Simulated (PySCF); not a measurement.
HfO2, charge +1, doublet, at a GFN2-xTB geometry (such geometries of metal compounds can be far from the true shape) (the multiplicity is a formal guess) (core potentials on Hf); CASSCF(7,8)/def2-SVP run with PySCF.

Starting point, a job that works:

PySCF was given this input:
```python
from pyscf import gto, scf, mcscf
import numpy

mol = gto.Mole()
mol.atom = '''
    Hf    0.128040   -0.102617    0.125055
    O     0.522542    0.714429   -1.480369
    O    -1.674899    0.209120    0.354872
'''
mol.basis = 'def2-svp'
mol.ecp = {'Hf': 'def2-svp'}
mol.charge = 1
mol.spin = 1
mol.verbose = 4
mol.build()

mf = scf.ROHF(mol)
mf.kernel()
mc = mcscf.CASSCF(mf, 8, 7)
mc.fix_spin_(ss=0.75)
mc.kernel()
occ = numpy.linalg.eigvalsh(mc.fcisolver.make_rdm1(mc.ci, mc.ncas, mc.nelecas))[::-1]
ss = mc.fcisolver.spin_square(mc.ci, mc.ncas, mc.nelecas)[0]
print('natural occupations', occ.round(4), ' <S^2>', round(ss, 4))
```

It converges to -196.87900 Eh.

Edit:
```diff
 mf.kernel()
-mc = mcscf.CASSCF(mf, 8, 7)
+mc = mcscf.CASSCF(mf, 8, 8)
 mc.fix_spin_(ss=0.75)
```

### Question
What does the program do after this edit?

### Answer
The active electrons leave an odd number for the core. The run stops with an error: `AssertionError`.

Edit:
```diff
 mc.fix_spin_(ss=0.75)
+mc.max_cycle_macro = 1
 mc.kernel()
```

### Question
What happens when this is run?

### Answer
max_cycle_macro is too small. The run doesn't converge: `1-step CASSCF not converged,   1 macro ( 21 JK   4 micro) steps`.
